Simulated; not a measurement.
C2H10BN, triplet, at the geometry of the source list (a higher spin typed on purpose: for a closed-shell molecule this is an excited state); MP2/def2-TZVPD.

Here is a job for the program.
Input:
```yaml
crystal:
  periodic: [false, false, false]
  atoms:
    - {symbol: B, position_ang: [1.25460000, 0.28220000, 0.81690000]}
    - {symbol: H, position_ang: [1.84900000, -0.72330000, 1.06550000]}
    - {symbol: H, position_ang: [1.76290000, 0.91750000, -0.05490000]}
    - {symbol: H, position_ang: [1.03460000, 0.93010000, 1.79660000]}
    - {symbol: C, position_ang: [-0.10710000, -1.14110000, -0.83750000]}
    - {symbol: N, position_ang: [-0.21740000, -0.18940000, 0.25800000]}
    - {symbol: C, position_ang: [-1.03850000, 0.95350000, -0.11320000]}
    - {symbol: H, position_ang: [-1.08970000, -1.47870000, -1.18160000]}
    - {symbol: H, position_ang: [0.41760000, -0.66330000, -1.66360000]}
    - {symbol: H, position_ang: [0.47850000, -1.99910000, -0.51580000]}
    - {symbol: H, position_ang: [-0.63880000, -0.65320000, 1.05850000]}
    - {symbol: H, position_ang: [-2.04080000, 0.64840000, -0.42920000]}
    - {symbol: H, position_ang: [-0.55050000, 1.48220000, -0.93080000]}
    - {symbol: H, position_ang: [-1.11440000, 1.63410000, 0.73130000]}
basis:
  gaussian:
    orbitals: def2-TZVPD
magnetization: {spin_polarized: true, initial_magnetization: 2}
correlation: {method: mp2}
```

What the program printed (banner, timings and long lists left out):

```
Functional definition: HF
1700 factors; integrals over basis functions are off by at most 6.6e-4 eV
mean field evaluation 1: about -4361.7468 eV, gradient 2.3e1 eV
mean field evaluation 2: about -4361.7762 eV, gradient 2.3e1 eV
mean field evaluation 4: about -4366.2177 eV, gradient 4.3e0 eV
mean field evaluation 8: about -4366.6533 eV, gradient 3.7e-1 eV
mean field evaluation 16: about -4366.6708 eV, gradient 3.6e-2 eV
mean field evaluation 32: about -4365.6149 eV, gradient 3.7e0 eV
mean field evaluation 64: about -4366.1102 eV, gradient 2.7e0 eV
mean field evaluation 96: about -4361.1124 eV, gradient 2.3e1 eV
mean field evaluation 128: about -4366.2138 eV, gradient 3.4e0 eV
mean field evaluation 160: about -4366.5986 eV, gradient 4.0e0 eV
mean field -4366.75960508 eV, -160.4754555907 hartree, gradient 1.5e-6 eV, S^2 2.009657; 20 other end points of the search recorded, 0 dependent functions left out
4 core orbitals not correlated
reference -4366.75960508 eV, -160.4754555907 hartree; 14, 12 occupied and 220, 222 virtual orbitals, 1700 factors
second order -18.43518278 eV of doubles, -0.00000000 eV of singles
Total energy: -4385.19478786 eV, -161.1529360620 hartree
```
